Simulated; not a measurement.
Geometry (Å), basis aug-cc-pVQZ:
```xyz
1

Se     0.00000     0.00000     0.00000
```

Output of a run of the program:

```
Functional definition: HF
integrals: 0.02 GiB planned
266 factors; integrals over basis functions are off by at most 6.4e-1 eV
262 factors; integrals over basis functions are off by at most 1.3e2 eV
mean field: 0.16 GiB planned
mean field evaluation 1: about -65304.1663 eV, gradient 1.1e1 eV
mean field evaluation 2: about -65304.7688 eV, gradient 7.6e0 eV
mean field evaluation 4: about -65304.9196 eV, gradient 5.6e-1 eV
mean field evaluation 8: about -65302.0353 eV, gradient 1.0e1 eV
mean field evaluation 16: about -65304.8030 eV, gradient 3.8e0 eV
mean field evaluation 32: about -65304.9021 eV, gradient 9.0e-1 eV
mean field evaluation 64: about -65304.8480 eV, gradient 2.4e0 eV
mean field -65304.93158506 eV, -2399.9119704785 hartree, gradient 3.1e-6 eV, S^2 0.762753; 7 other end points of the search recorded, 0 dependent functions left out
14 core orbitals not correlated
reference -65304.93158506 eV, -2399.9119704785 hartree; 4, 3 occupied and 75, 76 virtual orbitals, 262 factors
second order -4.01286363 eV of doubles, -0.00000000 eV of singles
Total energy: -65308.94444869 eV, -2400.0594404969 hartree
```

Write an input that produces this run.

One answer among several that fit: 
Input:
```yaml
crystal:
  periodic: [false, false, false]
  atoms:
    - {symbol: Se, position_ang: [0.00000000, 0.00000000, 0.00000000]}
basis:
  gaussian:
    orbitals: aug-cc-pVQZ
    fitting: {mean_field: def2-universal-jkfit, correlation: aug-cc-pVQZ-RIFIT.json}
total_charge: -1
magnetization: {spin_polarized: true, initial_magnetization: 1}
correlation: {method: mp2, electrons: outside_noble_gas}
scf: {lower_state_search: full}
```
A basis named .json is the Basis Set Exchange file of that set.
